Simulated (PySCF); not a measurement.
Fill in the blanks.

Species: C3H10BFS.
Structure used (PBE0-D3(BJ)/def2-SVP), in Å, numbered top down from 1:
```
atom  x, y, z in Å
B1    -0.9774   -1.5155    0.7464
S2    -0.8313    0.4226    0.7484
C3    -1.4460    0.9244   -0.8679
C4     0.9303    0.8131    0.6119
C5     1.7270   -0.0774   -0.3177
F6     3.0178    0.3873   -0.3389
H7    -2.1793   -1.6726    0.8842
H8    -0.3296   -1.8313    1.7325
H9    -0.5294   -1.9072   -0.3191
H10   -1.2913    2.0028   -1.0075
H11   -0.9651    0.3436   -1.6658
H12   -2.5213    0.7027   -0.8637
H13    1.3203    0.7304    1.6375
H14    1.0140    1.8678    0.3071
H15    1.7187   -1.1190    0.0347
H16    1.3273   -0.0538   -1.3450
```

```csv
property,level,value
point group,PBE0-D3(BJ)/def2-SVP,C1
"rotational constants A, B, C",PBE0-D3(BJ)/def2-SVP,"4.505, 1.519, 1.368 GHz"
dipole moment,CAM-B3LYP/def2-SVPD,?
HOMO energy,CAM-B3LYP/def2-SVPD,-9.35 eV
LUMO energy,CAM-B3LYP/def2-SVPD,0.77 eV
lowest singlet excitation,TDDFT CAM-B3LYP/def2-SVPD,?
strongest line among the 10 lowest singlet transitions,TDDFT CAM-B3LYP/def2-SVPD,?
lowest triplet excitation (Tamm–Dancoff),TDA CAM-B3LYP/def2-SVPD,6.38 eV
static isotropic polarisability,CAM-B3LYP/def2-SVPD,77.8 au
vertical ionisation energy,ΔSCF CAM-B3LYP/def2-SVPD,10.20 eV
electronic spatial extent ⟨r²⟩ about the centre of nuclear charge,CAM-B3LYP/def2-SVPD,920 bohr²
13C chemical shifts (computed TMS as zero) by class,GIAO PBE0/pcSseg-1,"77.7 (C5), 36.3 (C4), 25.8 (C3) ppm"
1H chemical shifts (computed TMS as zero) by class,GIAO PBE0/pcSseg-1,"5.07 (H15), 4.37 (H16), 2.55 (H13), 2.24 (H14), 2.06 (H10/H11/H12), 1.78 (H7/H8/H9) ppm"
"isotropic shieldings of nuclei other than C and H, by class",GIAO PBE0/pcSseg-1,?
```

Gas-phase values; electronic properties from PySCF, density fitting. One conformer (not necessarily the lowest) at the PBE0-D3(BJ)/def2-SVP geometry, without solvent or vibrations. NMR classes are plain means over equivalent atoms (diastereotopic ones count apart unless rotation or inversion swaps them), as if these changed places fast; in this geometry the members of some classes differ.

(1) Give the lowest singlet excitation.

(2) The dipole moment?

(3) The isotropic shieldings of nuclei other than C and H, by class?

(4) What is the strongest line among the 10 lowest singlet transitions?

Answers

(1) 7.02 eV (177 nm, f = 0.014).

(2) 3.96 D.

(3) 130 (B1), 429 (F6), 508 (S2) ppm.

(4) S6 at 8.10 eV (153 nm, f = 0.067).

The rotational constants make it an asymmetric top with κ = (2B − A − C)/(A − C) = -0.90, nearer the prolate limit (−1). The ΔSCF ionisation energy exceeds −ε(HOMO) by 0.85 eV with CAM-B3LYP. The dipole equals about 13.2 × 10⁻³⁰ C·m (1 D = 3.33564 × 10⁻³⁰ C·m).

Wall time of the runs with 16 atoms in the input: PBE0/pcSseg-1 NMR shielding, 27 s; PBE0-D3(BJ)/def2-SVP geometry optimisation, 2.8 min; TDDFT CAM-B3LYP/def2-SVPD, 6.1 min. They ran on one thread (processor not recorded). Each time covers all that its run computed.
